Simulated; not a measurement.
Results at the PBE0-D4/def2-TZVP geometry: ideal-gas entropy at 298 K and 1 bar (rigid rotor, harmonic PBE0-D4/def2-TZVP) 369 J/(mol·K); HOMO–LUMO gap (PBE/def2-TZVPP) 5.64 eV; LUMO energy (PBE/def2-TZVPP) -1.32 eV.

Each molecule was computed in one conformer, which needn't be the lowest.

**Question.** Which molecule gave them?
A. `N#C[Si](N)(N)Cl`
B. `[SiH3]C1=C=CN1[SiH3]`
C. `BC([SiH3])=S`
D. `[SiH3][As]1C[SiH2]1`

**Answer.** A. The others give `[SiH3][As]1C[SiH2]1`: 353, 4.77, -1.24; `BC([SiH3])=S`: 326, 2.27, -4.05; `[SiH3]C1=C=CN1[SiH3]`: 375, 1.92, -3.03.

Wall times of runs on species here: PBE0-D4/def2-TZVP vibrational analysis (4 runs), 1.7 to 2.8 min each. They ran on 2 to 4 threads of various Arm Neoverse and Intel Xeon processors (where recorded). Some shared hosts; development build.
